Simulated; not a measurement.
Stretching the Si1–F2 bond in F2H2Si (SMILES F[SiH2]F) (multiplicity 1 held, fragments rigid). Energies count from the point at 1.592 Å.
Geometry at that point (charge 0, multiplicity 1):
| atom | x (Å) | y (Å) | z (Å) |
|---|---|---|---|
| Si | 0.2240 | -0.1459 | 0.3605 |
| F | -0.8952 | -0.9509 | -0.4350 |
| F | 0.4091 | 1.2675 | -0.3474 |
| H | 1.4898 | -0.8862 | 0.2617 |
| H | -0.2505 | 0.0788 | 1.7333 |

| level | energy at R = 5.093 Å (eV) | cost |
|---|---|---|
| R-HF/cc-pV(D+d)Z | 10.264 | - |
| U-HF/cc-pV(D+d)Z | 4.944 | - |
| R-MP2/cc-pV(D+d)Z | 7.779 | - |
| U-MP2/cc-pV(D+d)Z | 6.621 | - |
| R-SCS-MP2/cc-pV(D+d)Z | 7.404 | - |
| U-SCS-MP2/cc-pV(D+d)Z | 6.492 | - |
| U-CCSD/cc-pV(D+d)Z | 6.268 | - |
| R-CCSD(T)/cc-pV(D+d)Z | -1.087 | - |
| U-CCSD(T)/cc-pV(D+d)Z | 6.317 | - |
| CASSCF(6,4)/cc-pV(D+d)Z | 5.534 | - |
| SC-NEVPT2 on CASSCF(6,4)/cc-pV(D+d)Z | 6.351 | ×2 |
| FIC-NEVPT4(SD) on CASSCF(6,4)/cc-pV(D+d)Z | 6.347 | ×1 |
| FIC-MRCISD on CASSCF(6,4)/cc-pV(D+d)Z | 6.207 | - |
| FIC-MRCISD+Q on CASSCF(6,4)/cc-pV(D+d)Z | 6.297 | ×1 |

The rows run from -1.087 (R-CCSD(T)/cc-pV(D+d)Z) to 10.264 eV (R-HF/cc-pV(D+d)Z). In cc-pV(D+d)Z the value moves R-HF 10.264, R-MP2 7.779, R-CCSD(T) -1.087, a shift of -11.351 from R-HF to R-CCSD(T). The negative R-CCSD(T) value is a failure of restricted coupled cluster, whose curve turns over at long bond lengths, and not the bond's true energy: U-CCSD(T) gives 6.317 eV and FIC-MRCISD+Q 6.297 eV at the same point.

R- and RO- levels are restricted; in cc, def2 and unpolarised 6-31G sets they are followed outwards from rest. Unrestricted levels (U-) break spin symmetry where that is lower. Active spaces are followed from a long bond inwards. Curves can end on different states.

Cores are frozen in the correlated methods.

Doubts at one or more of the structures used: a restricted determinant that unrestricted orbitals would lower (R-HF/cc-pV(D+d)Z, R-MP2/cc-pV(D+d)Z, R-SCS-MP2/cc-pV(D+d)Z, R-CCSD(T)/cc-pV(D+d)Z); a spin-contaminated determinant (U-HF/cc-pV(D+d)Z, U-MP2/cc-pV(D+d)Z, U-SCS-MP2/cc-pV(D+d)Z, U-CCSD/cc-pV(D+d)Z, U-CCSD(T)/cc-pV(D+d)Z); other coupled-cluster roots lie near (R-CCSD(T)/cc-pV(D+d)Z); T1 above 0.05 (R-CCSD(T)/cc-pV(D+d)Z); active orbitals that take no part (CASSCF(6,4)/cc-pV(D+d)Z, SC-NEVPT2 on CASSCF(6,4)/cc-pV(D+d)Z, FIC-NEVPT4(SD) on CASSCF(6,4)/cc-pV(D+d)Z, FIC-MRCISD on CASSCF(6,4)/cc-pV(D+d)Z, FIC-MRCISD+Q on CASSCF(6,4)/cc-pV(D+d)Z).

The values were computed with an electronic-structure code (Gaussian orbitals). Values without a source in brackets are computed.

Costs are rough ratios of core time to FIC-NEVPT4(SD) on CASSCF(6,4)/cc-pV(D+d)Z (about 3 s over the structures, on one shared machine); a dash marks a level with no comparable run of its own.

The program is a code for electronic structure.
